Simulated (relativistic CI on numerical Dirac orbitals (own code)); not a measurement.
# Radial parameters of Ts102+

Method of calculation: Dirac-Coulomb-Breit CI, KLI orbitals optimised for each configuration, model QED (radiative potential, 1s self-energy scaled to tabulated hydrogen-like ionisation energies up to Z = 110 and extrapolated), unscaled Slater integrals (own radial code, finite nucleus).

Slater integrals F^k, G^k are unscaled and averaged over j, outside the closed core [Ne]; ζ comes from projecting the Hamiltonian with its Breit term on Σ l·s of the shell.

- 3s2 3p3: F^2(3p,3p) = 922450, ζ(3p) = 2.0844e+07 cm⁻¹; <r>(3p) = 0.09977, <r^2>(3p) = 0.01179 (bohr units).
- 3s2 3p2 3d: F^2(3p,3p) = 922370, ζ(3p) = 2.0849e+07, F^2(3p,3d) = 955590, G^1(3p,3d) = 1.0124e+06, G^3(3p,3d) = 671430, ζ(3d) = 2.1225e+06 cm⁻¹; <r>(3p) = 0.09978, <r^2>(3p) = 0.01179, <r>(3d) = 0.09337, <r^2>(3d) = 0.01008 (bohr units).
- 3s 3p4: F^2(3p,3p) = 922380, G^1(3s,3p) = 1.2102e+06, ζ(3p) = 2.0852e+07 cm⁻¹; <r>(3s) = 0.09358, <r^2>(3s) = 0.01019, <r>(3p) = 0.09977, <r^2>(3p) = 0.01179 (bohr units).

Averages of the first 10 configurations, taken without configuration mixing, which lowers the lowest level and can move excited configurations by several eV; other configurations of the list can lie among them:

```json
{"Configuration": "3s2 3p3", "Parity": "odd", "States": "20", "Average energy above the lowest level (eV)": "3869.9"}
{"Configuration": "3s2 3p2 3d", "Parity": "even", "States": "150", "Average energy above the lowest level (eV)": "5982.5"}
{"Configuration": "3s 3p4", "Parity": "even", "States": "30", "Average energy above the lowest level (eV)": "6817.2"}
{"Configuration": "3s2 3p 3d2", "Parity": "odd", "States": "270", "Average energy above the lowest level (eV)": "8111.1"}
{"Configuration": "3p5", "Parity": "odd", "States": "6", "Average energy above the lowest level (eV)": "9808.6"}
{"Configuration": "3s 3p3 3d", "Parity": "odd", "States": "400", "Average energy above the lowest level (eV)": "8911.3"}
{"Configuration": "3p3 3d2", "Parity": "odd", "States": "900", "Average energy above the lowest level (eV)": "13975.9"}
{"Configuration": "3s 3p2 3d2", "Parity": "even", "States": "1350", "Average energy above the lowest level (eV)": "11021.5"}
{"Configuration": "3p4 3d", "Parity": "even", "States": "150", "Average energy above the lowest level (eV)": "11884.3"}
{"Configuration": "3s2 3p 3d 4s", "Parity": "odd", "States": "120", "Average energy above the lowest level (eV)": "13603.4"}
```

Run time: the calculation behind this took 0.55 s of wall time on one thread (processor not recorded).
